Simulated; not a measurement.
The numbers below are computed, except where a source is named.
The indium ion In3+, configuration [Kr] 4d10. Level of theory: scalar-relativistic Kohn-Sham, r2SCAN, spin-polarised, spherical densities, finite nucleus; meta-GGA in the generalised Kohn-Sham scheme; Fermi nuclear charge, rms radius 4.6156 fm (a radial shooting solver on a logarithmic mesh with Libxc functionals).

X-ray form factor f0, the Fourier transform of the density (f0(0) = 46):

sin(theta)/lambda (1/angstrom)  f0 (electrons)
0.05                                    45.536
0.1                                     44.208
0.15                                    42.187
0.2                                     39.703
0.25                                    36.997
0.3                                     34.274
0.4                                     29.320
0.5                                     25.405
0.6                                     22.508
0.8                                     18.712
1                                       16.041
1.25                                    13.089
1.5                                     10.502
2                                        7.093

The run behind this took 0.18 s on one thread (processor not recorded).
